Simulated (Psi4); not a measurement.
BrHg (SMILES [Br][Hg+]), charge +1, singlet, at a GFN2-xTB geometry (such geometries of metal compounds can be far from the true shape) (core potentials on Hg).

Psi4 was given this input:
```
memory 2 GB

molecule mol {
1 1
Hg   -0.000000   -0.000000   -0.709332
Br    0.000000    0.000000    1.621330
}

set {
  basis def2-svp
  reference rks
  scf_type pk
  puream true
  d_convergence 1e-8
  dft_radial_points 99
  dft_spherical_points 590
}

energy('blyp')
print_variables()
```

**Question.** What does this run give for the total energy, nuclear repulsion energy, number of basis functions?

**Answer.** 
- total energy: -5454.023902 Ry
- nuclear repulsion energy: 158.9351 Eh
- number of basis functions: 64
